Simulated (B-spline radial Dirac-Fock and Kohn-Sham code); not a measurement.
# Electron momentum distribution of U³⁺: Compton profiles

System: the U³⁺ ion, [Rn] 5f3.

Input file task.json (cfg lists n, l and occupation; rrms is the nuclear radius in fm):

```json
{"items": [{
  "Z": 92,
  "q": 3,
  "cfg": [[1, 0, 2], [2, 0, 2], [2, 1, 6], [3, 0, 2], [3, 1, 6], [3, 2, 10], [4, 0, 2], [4, 1, 6], [4, 2, 10], [4, 3, 14], [5, 0, 2], [5, 1, 6], [5, 2, 10], [5, 3, 3], [6, 0, 2], [6, 1, 6]],
  "A": 238,
  "rrms": 5.8571,
  "do": ["scatter"],
  "s": [0.0, 0.05, 0.1, 0.15, 0.2, 0.25, 0.3, 0.35, 0.4, 0.45, 0.5, 0.6, 0.7, 0.8, 0.9, 1.0, 1.1, 1.2, 1.4, 1.6, 1.8, 2.0, 2.5, 3.0, 3.5, 4.0, 5.0, 6.0],
  "pz": [0, 0.1, 0.2, 0.3, 0.4, 0.5, 0.6, 0.8, 1.0, 1.2, 1.4, 1.6, 1.8, 2.0, 2.5, 3.0, 4.0, 5.0, 7.0, 10.0, 15.0, 20.0, 30.0, 40.0, 60.0, 100.0],
  "hv_scatter": [1000, 5000, 10000, 20000, 100000, 200000, 500000, 1000000]
}]}
```

Command: `python xray_run.py task.json out`

Model: the impulse approximation on Dirac-Fock densities. Program: a radial atomic solver. pz is in atomic units of momentum; subshell profiles are per electron, for a selection of subshells; open shells are spread over both j values by their weights.

| pz | J total | J 1s1/2 | J 5p3/2 | J 5f5/2 | J 6p3/2 |
| --- | --- | --- | --- | --- | --- |
| 0 | 9.806 | 0.00743 | 0.173 | 0.185 | 0.428 |
| 0.1 | 9.786 | 0.00743 | 0.173 | 0.185 | 0.428 |
| 0.2 | 9.725 | 0.00743 | 0.173 | 0.185 | 0.427 |
| 0.3 | 9.617 | 0.00743 | 0.173 | 0.185 | 0.423 |
| 0.4 | 9.456 | 0.00743 | 0.173 | 0.185 | 0.414 |
| 0.5 | 9.241 | 0.00743 | 0.173 | 0.184 | 0.397 |
| 0.6 | 8.972 | 0.00743 | 0.172 | 0.184 | 0.373 |
| 0.8 | 8.318 | 0.00743 | 0.170 | 0.183 | 0.301 |
| 1 | 7.608 | 0.00743 | 0.166 | 0.180 | 0.217 |
| 1.2 | 6.954 | 0.00743 | 0.161 | 0.174 | 0.140 |
| 1.4 | 6.414 | 0.00743 | 0.152 | 0.165 | 0.0836 |
| 1.6 | 5.987 | 0.00743 | 0.142 | 0.153 | 0.0486 |
| 1.8 | 5.642 | 0.00742 | 0.130 | 0.138 | 0.0308 |
| 2 | 5.341 | 0.00742 | 0.116 | 0.124 | 0.0237 |
| 2.5 | 4.641 | 0.00742 | 0.0809 | 0.0875 | 0.0216 |
| 3 | 3.967 | 0.00741 | 0.0504 | 0.0581 | 0.0185 |
| 4 | 2.953 | 0.00740 | 0.0183 | 0.0224 | 0.00688 |
| 5 | 2.415 | 0.00738 | 0.0126 | 0.00781 | 0.00241 |
| 7 | 1.794 | 0.00733 | 0.0100 | 0.00168 | 0.00185 |
| 10 | 1.088 | 0.00723 | 0.00224 | 0.00142 | 0.000440 |
| 15 | 0.5374 | 0.00699 | 0.00120 | 0.000599 | 0.000197 |
| 20 | 0.3079 | 0.00668 | 0.000502 | 0.000175 | 8.54e-05 |
| 30 | 0.1241 | 0.00589 | 8.70e-05 | 1.48e-05 | 1.41e-05 |
| 40 | 0.05968 | 0.00500 | 7.64e-05 | 1.65e-06 | 1.24e-05 |
| 60 | 0.01962 | 0.00333 | 2.32e-05 | < 1e-6 | 3.78e-06 |
| 100 | 0.004638 | 0.00132 | 1.68e-06 | < 1e-6 | < 1e-6 |

J(0) = 9.806. The 6p3/2 subshell gives the largest part, 17 %.

Mean momentum ⟨p⟩ by subshell (a.u.): 1s1/2 111, 2s1/2 39.6, 2p1/2 51.3, 2p3/2 41.3, 3s1/2 19.6, 3p1/2 23.3, 3p3/2 20.3, 3d3/2 24.4, 3d5/2 23.5, 4s1/2 10.5, 4p1/2 11.8, 4p3/2 10.6, 4d3/2 11.9, 4d5/2 11.5, 4f5/2 12.5, 4f7/2 12.3, 5s1/2 5.19, 5p1/2 5.58, 5p3/2 5.01, 5d3/2 5.05, 5d5/2 4.88, 5f5/2 3.66, 5f7/2 3.58, 6s1/2 2.20, 6p1/2 2.26, 6p3/2 1.97.

Values without a named source are computed, but for edge energies of neutral atoms, which are taken from tables.
